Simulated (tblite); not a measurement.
C3H11Ge2NS.
SMILES with atom numbers: `[CH2:1]=[CH:2][GeH2:3][CH2:4][Ge@@H:5]([NH2:6])[SH:7]` (hydrogens: H8, H9 on C1; H10 on C2; H11, H12 on Ge3; H13, H14 on C4; H15 on Ge5; H16, H17 on N6; H18 on S7)

Computed with GFN2-xTB (tblite), gas phase: L-BFGS steps from a force-field or distance-geometry start until the largest atomic force falls under 0.01 eV/Å.

Step 55: E = -599.1436 eV
```
atom  x, y, z in Å  |  force x, y, z in eV/Å
C1      3.8753   -0.5084   -0.7074   -0.005  -0.031  -0.003
C2      2.6636   -0.6811   -0.2059   -0.012   0.042  -0.029
Ge3     1.1573    0.5421   -0.4345   -0.020  -0.006   0.004
C4     -0.4848   -0.5071   -0.7670   -0.042   0.016   0.014
Ge5    -2.0438    0.0764    0.3083   -0.011   0.017   0.009
N6     -2.8232    1.4486   -0.6164    0.067  -0.071  -0.030
S7     -3.5664   -1.5160    0.5314   -0.040  -0.014  -0.042
H8      4.1318    0.3528   -1.3026   -0.051   0.032   0.000
H9      4.6694   -1.2211   -0.5494    0.043  -0.035   0.010
H10     2.4627   -1.5732    0.3784    0.005   0.038   0.004
H11     0.9697    1.3632    0.8184    0.024   0.004   0.002
H12     1.4185    1.5345   -1.5390   -0.007  -0.032   0.027
H13    -0.7772   -0.4476   -1.8145    0.063  -0.016  -0.021
H14    -0.2728   -1.5537   -0.5479   -0.010   0.004  -0.006
H15    -1.6644    0.4223    1.7462    0.019   0.017   0.012
H16    -3.7659    1.7086   -0.3643   -0.006   0.011   0.063
H17    -2.2668    2.2870   -0.7025   -0.021  -0.009  -0.023
H18    -3.6916   -1.7207   -0.7724    0.005   0.034   0.011
```

Step 56: E = -599.1452 eV
```
atom  x, y, z in Å  |  force x, y, z in eV/Å
C1      3.8723   -0.5077   -0.7139    0.025  -0.027  -0.004
C2      2.6656   -0.6805   -0.2005    0.017   0.041  -0.022
Ge3     1.1609    0.5420   -0.4317   -0.065   0.005   0.028
C4     -0.4802   -0.5107   -0.7629   -0.040   0.010   0.022
Ge5    -2.0427    0.0730    0.3073   -0.009  -0.002   0.035
N6     -2.8240    1.4419   -0.6189    0.056  -0.048  -0.034
S7     -3.5633   -1.5254    0.5213   -0.019   0.014  -0.005
H8      4.1238    0.3529   -1.3133   -0.063   0.010   0.001
H9      4.6690   -1.2187   -0.5595    0.041  -0.027   0.010
H10     2.4746   -1.5692    0.3930   -0.014   0.052  -0.015
H11     0.9688    1.3666    0.8206    0.029  -0.011  -0.016
H12     1.4215    1.5346   -1.5368   -0.005  -0.042   0.030
H13    -0.7699   -0.4597   -1.8121    0.067  -0.022  -0.007
H14    -0.2694   -1.5557   -0.5322   -0.002   0.019  -0.025
H15    -1.6623    0.4244    1.7455    0.008   0.004  -0.004
H16    -3.7675    1.7000   -0.3675   -0.009   0.006   0.062
H17    -2.2694    2.2824   -0.6955   -0.017  -0.004  -0.032
H18    -3.7165   -1.6837   -0.7840   -0.002   0.023  -0.025
```

Problem. Estimate the geometry and energy of step 57. (The exact step hangs on the optimiser's Hessian estimate; all steps are aligned on step 56, rigid shifts and turns removed.)

Solution. E = -599.1465 eV, largest force 0.097 eV/Å
```
atom  x, y, z in Å  |  force x, y, z in eV/Å
C1      3.8698   -0.5077   -0.7207    0.038  -0.013  -0.003
C2      2.6679   -0.6790   -0.1953    0.045   0.030  -0.012
Ge3     1.1632    0.5417   -0.4280   -0.086   0.009   0.044
C4     -0.4763   -0.5145   -0.7584   -0.028   0.000   0.024
Ge5    -2.0418    0.0696    0.3067   -0.007  -0.022   0.047
N6     -2.8244    1.4351   -0.6230    0.010  -0.005  -0.020
S7     -3.5587   -1.5358    0.5116   -0.012   0.032  -0.050
H8      4.1134    0.3531   -1.3243   -0.059  -0.016   0.001
H9      4.6696   -1.2166   -0.5699    0.030  -0.010   0.006
H10     2.4863   -1.5638    0.4074   -0.031   0.059  -0.028
H11     0.9684    1.3701    0.8226    0.031  -0.020  -0.023
H12     1.4247    1.5332   -1.5337   -0.004  -0.045   0.027
H13    -0.7604   -0.4732   -1.8099    0.062  -0.022   0.012
H14    -0.2653   -1.5574   -0.5165    0.003   0.030  -0.039
H15    -1.6607    0.4267    1.7448   -0.001  -0.007  -0.015
H16    -3.7691    1.6917   -0.3699    0.023  -0.011   0.049
H17    -2.2722    2.2785   -0.6879   -0.015  -0.010  -0.041
H18    -3.7430   -1.6452   -0.7969    0.001   0.020   0.021
```

The energy changes by -0.0014 eV. The first-order estimate −F·Δx gives -0.0019 eV and the mean of the old and new forces, exact on a quadratic surface, -0.0013 eV. The step makes an angle of 82° with the force vector and moves no atom by more than 0.048 Å.

The cost below is that of the whole relaxation. On an Arm Neoverse N1 with one thread (shared host), this took 3.1 s.
